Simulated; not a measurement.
Reaction (isomerisation): `C[SiH](C)OP` → `COC[SiH2]P`

Isolated molecules relaxed with PBE0-D4/def2-TZVP; ΔE leaves out vibrations. CCSD(T)/CBS adds triple-zeta CCSD(T) − MP2 to the extrapolated MP2 energy (def2 sets, frozen cores). Functionals use def2-TZVPP. B3LYP here is the variant with VWN-RPA as its local correlation; programs differ in this. Each species was taken in one conformer, which may not be the lowest.

```tsv
level	ΔE (kJ/mol)	difference from CCSD(T)/CBS
PBE-D4	234.5	-29.5
r2SCAN-D4	257.8	-6.2
PBE0-D4	244.9	-19.1
ωB97X-V	254.4	-9.6
B2PLYP	262.6	-1.4
PBE	232.6	-31.4
r2SCAN	257.2	-6.8
PBE0	243.2	-20.8
B3LYP	254.7	-9.3
HF/def2-TZVPP	272.3	8.3
MP2/def2-TZVPP	271.6	7.6
CCSD/def2-TZVPP	261.5	-2.5
CCSD(T)/def2-TZVPP	258.0	-6.0
HF/def2-QZVPP	275.7	11.7
SCS-MP2/def2-QZVPP	272.7	8.7
HF/CBS(def2)	276.1	12.1
CCSD(T)/CBS	264.0	0
```

Largest T1 diagnostic among the species: 0.012.

From PBE to PBE0 (25 % exact exchange), in def2-TZVPP and without D4, ΔE moves by +10.6 kJ/mol. The D4 term adds +3.0 kJ/mol with B3LYP and +1.7 kJ/mol with PBE0; it sums over pairs of atoms, weighted by their polarisabilities, and B3LYP, whose exchange is more repulsive, gets the larger term.

CCSD(T)/CBS has its own doubt, a few kJ/mol and more with outer-core shells, so smaller differences from it don't rank the levels.

Wall-clock times of runs on species here (14 atoms): PBE-D4/def2-TZVPP single point (2 runs), 2.5 to 8.5 s each; PBE0-D4/def2-TZVPP single point (2 runs), 3 to 15 s each; PBE0-D4/def2-TZVP relaxation (2 runs), 32 to 64 s each; CCSD(T)/def2-TZVPP single point (2 runs), 6.6 to 9.3 min each. They ran on 4 threads of AMD EPYC 9R14 or Intel Xeon Platinum 8488C. The hosts were shared, so the times are rough. The program was a development build.
